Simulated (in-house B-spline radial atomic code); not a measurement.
Ionisation energies along the 67-electron series, configuration 1s2 2s2 2p6 3s2 3p6 3d10 4s2 4p6 4d10 4f14 5s2 5p1/2(2) 5p3/2(3), as differences of self-consistent energies. Dirac energy differences include first-order Breit, QED and recoil terms. NIST's values go from ground level to ground level; the uncertainty of those that are theory runs from under 0.1 % in few-electron ions to several per cent in heavy many-electron ones. Computed with a radial B-spline atomic code at the basis-set limit: Dirac-Hartree-Fock, jj configuration that fills j = l - 1/2 first, finite nuclei.

A number in brackets counts the electrons of a j subshell.

```
  ion                   configuration after  ionisation energy (eV)  IE/(q+1)² (eV)  -ε less Coulomb ΔSCF (eV)  Breit and QED recoil part (eV)  tabulated value (eV)    tabulated kind  computed minus tabulated (eV)
Pa24+  [Kr] 4d10 4f14 5s2 5p1/2(2) 5p3/2(2)                   705.3          1.1284                     0.5437                         -0.6722                   720  tabulated theory                          -14.7
 U25+  [Kr] 4d10 4f14 5s2 5p1/2(2) 5p3/2(2)                   749.5          1.1087                    0.54392                        -0.72301                   770  tabulated theory                          -20.5
Np26+  [Kr] 4d10 4f14 5s2 5p1/2(2) 5p3/2(2)                   794.9          1.0904                    0.54435                        -0.77603                   810  tabulated theory                          -15.1
Pu27+  [Kr] 4d10 4f14 5s2 5p1/2(2) 5p3/2(2)                       ?               ?                          ?                               ?                     ?  tabulated theory                              ?
Am28+  [Kr] 4d10 4f14 5s2 5p1/2(2) 5p3/2(2)                       ?               ?                          ?                               ?                     ?  tabulated theory                              ?
Cm29+  [Kr] 4d10 4f14 5s2 5p1/2(2) 5p3/2(2)                   938.4          1.0426                    0.54667                        -0.94924                   950  tabulated theory                          -11.6
```

Task: Fill in the row of Pu27+.

Result: ionisation energy (eV): 841.5; IE/(q+1)² (eV): 1.0734; -ε less Coulomb ΔSCF (eV): 0.54497; Breit and QED recoil part (eV): -0.83143; tabulated value (eV): 850; computed minus tabulated (eV): -8.5.

Task: Fill in the row of Am28+.

Result: ionisation energy (eV): 889.4; IE/(q+1)² (eV): 1.0575; -ε less Coulomb ΔSCF (eV): 0.54574; Breit and QED recoil part (eV): -0.88916; tabulated value (eV): 900; computed minus tabulated (eV): -10.6.

Timing: 12 timed runs behind this needed 0.66 to 2.4 s of wall time each (median 1 s), on one thread (processor not recorded).
